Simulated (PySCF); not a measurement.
# Substituent chemical shifts

Parent skeleton `[BH2:1][CH2:2][BH2:3]`; one hydrogen on atom 1 is replaced by X. Hydrogens on one atom are averaged.

Single conformer, rapidly exchanging positions averaged, no solvent model, non-relativistic Hamiltonian. NMR shieldings at PBE0/pcSseg-1/GIAO; PBE0-D3(BJ)/def2-SVP geometry; PySCF 2.14.0 with density-fitted response routines.

References, each an isolated molecule treated in the same way: BF3·OEt2 for 11B (σ = 100.73 ppm); 13C (σ = 184.41 ppm), 1H (σ = 31.27 ppm) vs TMS.

Parent (X = H): B1 84.6, C2 63.5, B3 84.6, H(B1) 7.79, H(C2) 3.94, H(B3) 7.79 ppm. Effects are Δδ = δ(X) − δ(H), positive for deshielding.

Task: Give Δδ (ppm) for X = 2-furyl, BCl2, C2H5, SSiH3, OGeH3, N-pyrrolyl.

Result: 
```tsv
X	SMILES	B1	C2	B3	H(B1)	H(C2)	H(B3)
2-furyl	BCBc1ccco1	-25.8	-9.7	+1.4	-1.28	+0.13	-0.10
BCl2	BCBB(Cl)Cl	+0.9	-1.8	-0.1	+0.59	-0.01	-0.07
C2H5	BCBCC	+1.7	-2.4	+0.8	-0.17	-0.43	-0.04
SSiH3	BCBS[SiH3]	-14.4	-7.4	-0.4	-0.61	-0.34	-0.14
OGeH3	BCB[O][GeH3]	-35.6	-12.1	-0.6	-2.08	-0.84	-0.13
N-pyrrolyl	BCBn1cccc1	-36.4	-18.8	+0.3	-1.95	-0.55	-0.10
```

Task: Which position responds most, and to which substituents?

Result: B1: from -36.4 ppm with N-pyrrolyl to +1.7 ppm with C2H5.

Timing: 7 timed runs behind this (PBE0/pcSseg-1 NMR shielding; inputs of 9 to 17 atoms) took 3.7 to 31 s of wall time each (median 15 s), on one thread of Arm Neoverse V1 or Arm Neoverse V2 (where recorded). Some hosts were shared with other jobs, which can slow a run.
